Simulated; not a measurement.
PBE against CCSD(T) for [SiHCl]+. Each level is taken at its own relaxed geometries (where no basis is named, def2-TZVP; correlated levels with the program's default frozen cores; DFT functionals carry a dispersion term only where D3 is named; B3LYP without a tag has the VWN-RPA local term).

The structure compared is the lowest at CCSD(T) among those that both levels reach and that pass the checks made (modes over 15 cm⁻¹, clear bonding, no singlet with degenerate open orbitals and, where defined, T1 under 0.022 for singlets or 0.03 for open shells and <S²> within 0.1 of the pure value). Its geometry at CCSD(T):

```xyz
3

Si     0.1147    -0.0178     0.6045
H      1.3735    -0.3412    -0.1455
Cl    -1.4883     0.3590    -0.4589
```
Charge +1, spin multiplicity 2.

| quantity | B3LYP/6-31G* | LDA/6-31G* | PBE | r2SCAN | B3LYP (VWN5) | PBE0 | CCSD(T) | PBE − CCSD(T) |
|---|---|---|---|---|---|---|---|---|
| mean Cl–Si bond of the doublet (Å) | 1.980 | 1.972 | 1.973 | 1.956 | 1.966 | 1.953 | 1.960 | +0.012 |
| mean Si–H bond of the doublet (Å) | 1.510 | 1.532 | 1.523 | 1.504 | 1.508 | 1.506 | 1.501 | +0.023 |
| highest mode of the doublet (cm⁻¹) | 2068 | 1973 | 1959 | 2059 | 2020 | 2059 | 2084 | -124 |
| harmonic zero-point energy of the doublet (kcal/mol) | 4.78 | 4.59 | 4.57 | 4.81 | 4.71 | 4.81 | 4.86 | -0.30 |

Open shells are unrestricted. CCSD(T) started from a stationary point reached with PBE0/def2-TZVP. Only some starts were tried; other isomers or loose complexes may lie lower. Multiplicity 4 is left out (unconverged or unlike at the two levels, or too high above the lowest end found). Modes are matched by rank, not by symmetry. The multiplicity alone is fixed; the levels may sit in different spatial states. 

CCSD(T) is a level with limits of its own, so these are differences from it and not errors. Differences are taken before rounding.
Like structures have the same bonds, angles within 12° and torsions within 30°; open shells and d-metal species must also agree within 0.045 Å and 12 % in the top mode, and such a diatomic may not be both longer by over 0.015 Å and stiffer by over 3 % at one level, to screen out the grossest mismatches of electronic state.
Bonds are judged by distance (1.2 times the sum of covalent radii, 1.32 for bridging hydrogen, 1.5 where pieces are held stiffly; atoms across a flat four-ring of two O, N, S or halogen bridges, and doubly bridged s-block atoms, are not joined).
